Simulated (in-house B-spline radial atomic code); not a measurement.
Levels of two electrons outside the [Kr] 4d10 4f14 core along the 62-electron series, above the ground level 5s2 J0; labels give the leading configuration and J, and a prime marks the next level of the same label. Computed with an all-electron radial atomic-structure program (B-spline basis): configuration interaction with many-body perturbation theory for the core, Breit and QED.

For ions that NIST doesn't list, the configuration is carried over from the isoelectronic series.

```csv
ion,Z,first ionisation energy (eV),excitation of 5s5p J1 (eV),core correlation Breit and QED part of 5s5p J1 (eV),excitation of 5p2 J0 (eV),core correlation Breit and QED part of 5p2 J0 (eV),excitation of 5s5p J2 (eV),core correlation Breit and QED part of 5s5p J2 (eV),excitation of 5s5p J0 (eV),core correlation Breit and QED part of 5s5p J0 (eV)
Fm38+,100,1553.6,82.487,0.11566,172.03,-0.69691,205.8,0.17793,76.998,0.70936
Md39+,101,1623.5,84.733,0.10567,176.64,-0.71457,216.91,0.10274,79.103,0.71181
No40+,102,1695.2,86.996,0.096809,181.28,-0.73023,228.57,0.023281,81.223,0.71538
Lr41+,103,?,?,?,?,?,?,?,?,?
Rf42+,104,?,?,?,?,?,?,?,?,?
Db43+,105,1921.0,93.843,0.080986,195.33,-0.75698,267.01,-0.23958,87.64,0.73687
Sg44+,106,2000.0,96.152,0.079464,200.07,-0.75876,281.1,-0.33659,89.804,0.74787
```

Problem. Fill in the row of Lr41+.

Solution. first ionisation energy (eV): 1768.6; excitation of 5s5p J1 (eV): 89.253; core correlation Breit and QED part of 5s5p J1 (eV): 0.09023; excitation of 5p2 J0 (eV): 185.91; core correlation Breit and QED part of 5p2 J0 (eV): -0.74154; excitation of 5s5p J2 (eV): 240.76; core correlation Breit and QED part of 5s5p J2 (eV): -0.059427; excitation of 5s5p J0 (eV): 83.338; core correlation Breit and QED part of 5s5p J0 (eV): 0.72121.

Problem. Fill in the row of Rf42+.

Solution. first ionisation energy (eV): 1843.9; excitation of 5s5p J1 (eV): 91.542; core correlation Breit and QED part of 5s5p J1 (eV): 0.084643; excitation of 5p2 J0 (eV): 190.61; core correlation Breit and QED part of 5p2 J0 (eV): -0.75109; excitation of 5s5p J2 (eV): 253.57; core correlation Breit and QED part of 5s5p J2 (eV): -0.14725; excitation of 5s5p J0 (eV): 85.484; core correlation Breit and QED part of 5s5p J0 (eV): 0.72806.

Time and hardware: 7 timed runs behind this took 94 s to 4.1 min of wall time each (median 2.2 min), on one thread (processor not recorded).
